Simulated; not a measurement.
Values are calculated unless marked as measured or tabulated.
Species: Pu0.75+. Configuration: [Rn] 5f6.25 7s1 (fractional occupations, a model configuration). Code: a radial shooting solver on a logarithmic mesh with Libxc functionals. Model: scalar-relativistic Kohn-Sham, PBE, spin-unpolarised, spherical densities, point nucleus.

Unscreened Slater integrals over Kohn-Sham orbitals (hartree).

integral,value
"F0(5f,5f)",0.64224
"F2(5f,5f)",0.30690
"F4(5f,5f)",0.19668
"F6(5f,5f)",0.14312
"F0(5f,7s)",0.28963
"G3(5f,7s)",0.022161
"F0(5f,6p)",0.54893
"F2(5f,6p)",0.24910
"G2(5f,6p)",0.18075
"G4(5f,6p)",0.12956
"F0(5f,6s)",0.63179
"G3(5f,6s)",0.20619
"F0(7s,7s)",0.23101
"F0(7s,6p)",0.28412
"G1(7s,6p)",0.028300
"F0(7s,6s)",0.29065
"G0(7s,6s)",0.010829
"F0(6p,6p)",0.50505
"F2(6p,6p)",0.27501
"F0(6p,6s)",0.55582
"G1(6p,6s)",0.34161
"F0(6s,6s)",0.63326

Derived for the open shells (J is the average intra-shell exchange parameter used in DFT+U). 5f: F4/F2 = 0.641, F6/F2 = 0.466, J = (286 F2 + 195 F4 + 250 F6)/6435 = 0.02516 hartree.

The calculation behind this took 0.27 s on one thread (processor not recorded).
